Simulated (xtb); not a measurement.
Si(GeH3)(H)2(OMe) (CH8GeOSi), SMILES CO[SiH2][GeH3]. All values are semi-empirical tight-binding results from xtb (GFN2-xTB unless named), good for trends rather than for accurate numbers. The structure is a stationary point at GFN2-xTB. This is a generated structure with no PubChem entry under its InChIKey; it may be hypothetical. One conformer was computed; it need not be the lowest.

For metal compounds this method's bond lengths and energies can be far off.

The orbital gap is 5.14 eV and the zero-point energy is 49.9 kcal/mol. The G − E(el) at 298.15 K (modified RRHO) is 29.0 kcal/mol.
